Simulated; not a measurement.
Results of a calculation; reference values are marked as such.
Species: the dysprosium ion Dy28+. Configuration: [Kr] 4d2.

Code: a radial shooting solver on a logarithmic mesh with Libxc functionals. Model: scalar-relativistic Kohn-Sham, BLYP, spin-polarised, spherical densities, finite nucleus; open shells are filled with parallel spins first (spin-orbit coupling, left out, can overturn this in heavy ions); Fermi nuclear charge, rms radius 5.2218 fm.

Energy parts (eV):
| part | energy |
|---|---|
| total | -320344.40 |
| kinetic | 346419.48 |
| electron-nucleus | -744753.92 |
| Hartree | 84152.32 |
| exchange-correlation | -6162.28 |

Orbitals (lengths in bohr, moments of r in powers of bohr; <r^-3> diverges for s and p1/2; r(max) is where P^2 peaks):
orbital	occ.	eigenvalue (eV)	<r^-3>	r(max)	<r>	<r^4>
1s up	1	-54640.23	-	0.01338	0.02112	9.917e-07
1s down	1	-54640.21	-	0.01338	0.02112	9.916e-07
2s up	1	-9921.633	-	0.07603	0.08974	0.0001555
2s down	1	-9919.846	-	0.07603	0.08973	0.0001555
2p up	3	-8916.272	12820	0.06168	0.07941	0.0001171
2p down	3	-8914.847	12820	0.06167	0.07940	0.0001170
3s up	1	-2945.660	-	0.2146	0.2328	0.005737
3s down	1	-2944.740	-	0.2146	0.2327	0.005726
3p up	3	-2636.792	2780	0.2107	0.2312	0.005964
3p down	3	-2635.768	2780	0.2107	0.2311	0.005950
3d up	5	-2245.191	373.6	0.1716	0.2093	0.004599
3d down	5	-2243.674	373.5	0.1717	0.2093	0.004589
4s up	1	-1250.175	-	0.4717	0.4862	0.09818
4s down	1	-1244.950	-	0.4715	0.4862	0.09832
4p up	3	-1137.965	804.5	0.4852	0.5010	0.1136
4p down	3	-1132.778	804.0	0.4850	0.5012	0.1139
4d up	2	-989.6916	102.7	0.4840	0.5066	0.1261
4d down	0	-984.5613	102.8	0.4839	0.5069	0.1266
5s up	0	-685.7646	-	0.8754	0.8638	0.9267
5s down	0	-683.4544	-	0.8774	0.8667	0.9384
5p up	0	-637.1828	317.5	0.9130	0.8983	1.096
5p down	0	-635.1385	314.5	0.9155	0.9016	1.111

The highest occupied level is 4d up at -989.69 eV. The electron density at the nucleus is 7.786e+05 e/bohr^3 (large components only). Summed over all electrons, <r^2> = 3.893 bohr^2, which gives a Langevin (diamagnetic) susceptibility term of -3.08 x 10^-6 cm^3/mol. For comparison, the ionisation energy in NIST's Atomic Spectra Database is 1014 eV (theoretical). In exact Kohn-Sham theory the highest level is minus the ionisation energy, but local and semilocal functionals leave it too shallow, through self-interaction and a potential that decays too fast; potentials with the right tail come closer. The density falls to 0.001 e/bohr^3 at r = 1.28 bohr. Spin moment in Bohr magnetons: 2.

Cost: the run behind this took 0.18 s of wall time on one thread (processor not recorded).
